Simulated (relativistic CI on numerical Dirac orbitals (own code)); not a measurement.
# Sensitivity of the levels of At56+ to α and to the nuclear radius

Method of calculation: Dirac-Coulomb-Breit CI, orbitals from a KLI potential per configuration, derivatives by finite differences, unscaled Slater integrals, QED left out (own radial code, finite nucleus).

Configuration list (outside the closed core [Ar] 3d10): 4s, 4p, 4d, 4f, 5s, 5p, 5d, 5f. Levels of other configurations are missing.

With x = (α/α₀)² − 1 an excitation energy changes as ω = ω₀ + qx; K = 2q/ω₀ is the relative enhancement. Terms are leading LS components, so labels can repeat. The field-shift factor is F = δν/δ⟨r²⟩ for the transition from the lowest level.

Lowest level 4s ²S1/2.

```
    Level  ω₀ (cm⁻¹)   q (cm⁻¹)  F (GHz/fm²)
4p ²P°1/2    1038047     240900        -6600
4p ²P°3/2    2740303  2.462e+06        -7240
 4d ²D3/2    4257625  2.555e+06        -7220
 4d ²D5/2    4614145  2.927e+06        -7200
4f ²F°5/2    6215325  2.912e+06        -7130
4f ²F°7/2    6316181   3.01e+06        -7120
 5s ²S1/2   11716678  1.552e+06        -3750
5p ²P°1/2   12224332  1.656e+06        -6820
5p ²P°3/2   13031824  2.698e+06        -7130
 5d ²D3/2   13761523   2.74e+06        -7120
 5d ²D5/2   13935737  2.921e+06        -7110
5f ²F°5/2   14650865  2.914e+06        -7080
5f ²F°7/2   14707974   2.97e+06        -7080
```

At this charge energies of transitions that change n are usually good to better than 1 %, and those within a shell (Δn = 0) to a few per cent.

(1) Which transition from the lowest level has the largest |K|?

## Answers

(1) 4p ²P°3/2 at 2740303 cm⁻¹, K = 1.8.
